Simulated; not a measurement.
Input:

Input:
```yaml
crystal:
  periodic: [false, false, false]
  atoms:
    - {symbol: Ca, position_ang: [-0.00000000, -0.00000000, -1.03020627]}
    - {symbol: S, position_ang: [0.00000000, 0.00000000, 1.28775783]}
basis:
  gaussian:
    orbitals: def2-TZVPD
hamiltonian:
  xc: {name: wB97X-V}
magnetization: {spin_polarized: true, initial_magnetization: 2}
```

Question: Predict the final energy.

Answer: -1075.59659 Eh (wB97X-V/def2-TZVPD). The basis has 82 functions.

This state (charge 0, triplet) is run at the relaxed geometry of the species with charge 0 and multiplicity 1, and is a spin state other than that species' own.
